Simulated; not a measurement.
Values are calculated unless marked as measured or tabulated.
Charge is removed step by step from the 6d5/2 level of neutral meitnerium, starting from [Rn] 5f14 6d(3/2: 4, 5/2: 3) 7s2. Level of theory: Dirac Kohn-Sham, PBE, spin-unpolarised, spherical densities, finite nucleus; Fermi nuclear charge, rms radius 6.02 fm (estimated from 0.836 A^(1/3) + 0.57 fm) (a radial shooting solver on a logarithmic mesh with Libxc functionals).

removed (e),E - E(0) (eV),eigenvalue (eV),E minus straight line (eV)
0,0.000,-4.873,0.000
0.125,0.675,-5.930,-0.488
0.25,1.483,-7.012,-0.843
0.375,2.429,-8.118,-1.061
0.5,3.514,-9.247,-1.139
0.625,4.741,-10.398,-1.074
0.75,6.114,-11.570,-0.865
0.875,7.635,-12.761,-0.507
1,9.305,-13.972,0.000

Removing the whole electron costs 9.305 eV by Delta-SCF, against 4.873 eV from minus the eigenvalue at the starting occupation. Slater's transition state (half an electron removed) gives 9.247 eV. Integrating minus the eigenvalue over the occupation (Janak's theorem) gives 9.305 eV. The mean slope of the eigenvalue, de/dn, is 9.10 eV per electron.

Time and hardware: 9 timed runs behind this took 0.2 s of wall time each, on one thread (processor not recorded).
